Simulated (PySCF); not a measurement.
Computed vibrations of Nd(OCH3)3(H2O)

Nd(OCH3)3(H2O) (singlet in the valence; each metal's 4f electrons, 3 of them, lie in its core potential, out of spins and levels). PySCF 2.14.0, RKS PBE0, Nd lcecp-1-SVP with ECP49, O def2-SVP, C def2-SVP, H def2-SVP; non-relativistic Hamiltonian with scalar-relativistic core potentials where named; density fitting; no spin-orbit coupling. Central differences of gradients.

```xyz
19

Nd   -0.0175    0.0175   -0.0216
O     1.0740    1.5196    1.0295
C     1.8356    2.3736    1.7928
H     2.5041    3.0099    1.1755
H     1.2149    3.0645    2.4016
H     2.4913    1.8323    2.5061
O    -1.5196   -1.0740    1.0295
C    -2.3736   -1.8356    1.7928
H    -3.0099   -2.5041    1.1755
H    -1.8323   -2.4913    2.5061
H    -3.0645   -1.2149    2.4016
O     1.0825   -1.0825   -1.4721
C     1.8490   -1.8490   -2.3178
H     1.6348   -1.6348   -3.3859
H     2.9366   -1.6781   -2.1764
H     1.6781   -2.9366   -2.1764
O    -1.5162    1.5162   -1.4123
H    -1.3254    2.4189   -1.6931
H    -2.4189    1.3254   -1.6931
```

Run from Python with OMP_NUM_THREADS=4. Where DIIS fails, smearing, a level shift and second-order steps follow.
It took 10 min on 4 threads of Arm Neoverse V2, with other jobs on the host.

(1) What are the harmonic wavenumbers and infrared intensities?

(2) Is this a minimum?

An lcecp potential fixes the number of 4f electrons, so in runs with it no electron can move into or out of that shell.

Results:

(1) Modes are labelled in Cs; negative numbers are unstable modes, those under 60 cm⁻¹ near the noise; a finer grid moves soft modes by up to 10 cm⁻¹.
| cm⁻¹ | km/mol | symmetry |
| --- | --- | --- |
| -52 | – | a'' |
| -33 | – | a'' |
| -32 | – | a' |
| -22 | – | a'' |
| 23 | 34.9 | a' |
| 45 | 3.8 | a' |
| 51 | 0.9 | a'' |
| 52 | 0.6 | a' |
| 80 | 0.5 | a'' |
| 108 | 0.0 | a'' |
| 126 | 23.7 | a' |
| 149 | 9.0 | a'' |
| 170 | 0.2 | a' |
| 181 | 16.9 | a'' |
| 195 | 82.5 | a' |
| 200 | 191.6 | a' |
| 272 | 29.2 | a' |
| 383 | 1.9 | a'' |
| 405 | 14.7 | a' |
| 415 | 189.2 | a' |
| 428 | 233.2 | a'' |
| 1180 | 0.9 | a'' |
| 1181 | 4.3 | a' |
| 1182 | 5.0 | a'' |
| 1182 | 4.0 | a' |
| 1182 | 0.2 | a'' |
| 1183 | 0.9 | a' |
| 1218 | 697.8 | a'' |
| 1221 | 695.9 | a' |
| 1255 | 64.3 | a' |
| 1469 | 0.8 | a'' |
| 1470 | 0.1 | a'' |
| 1470 | 0.3 | a' |
| 1471 | 11.8 | a'' |
| 1471 | 13.7 | a' |
| 1472 | 1.4 | a' |
| 1473 | 59.9 | a' |
| 1474 | 62.6 | a'' |
| 1480 | 11.2 | a' |
| 1616 | 87.6 | a' |
| 2953 | 307.9 | a'' |
| 2954 | 302.4 | a' |
| 2958 | 30.8 | a' |
| 3018 | 32.4 | a'' |
| 3018 | 120.2 | a' |
| 3021 | 66.7 | a' |
| 3024 | 0.2 | a'' |
| 3024 | 87.3 | a'' |
| 3024 | 142.0 | a' |
| 3863 | 110.2 | a' |
| 3959 | 153.8 | a'' |

(2) Probably not: 3 unstable, though so soft as to be near the noise (and 1 more above −25 cm⁻¹, within the noise); the lowest moves the atoms so:
```
Nd   0.00  0.00  0.00
O    0.00  0.00  0.00
C    0.00 -0.01  0.01
H    0.00  0.00  0.01
H    0.00 -0.01  0.02
H    0.00 -0.01  0.01
O    0.00  0.00  0.00
C   -0.01  0.00 -0.01
H    0.00  0.00 -0.01
H   -0.01  0.00 -0.01
H   -0.01  0.00 -0.02
O    0.00  0.00  0.00
C    0.00  0.00  0.00
H   -0.41 -0.41  0.00
H   -0.02  0.42 -0.39
H    0.42 -0.02  0.39
O    0.00  0.00  0.00
H    0.01 -0.01 -0.02
H   -0.01  0.01  0.02
```
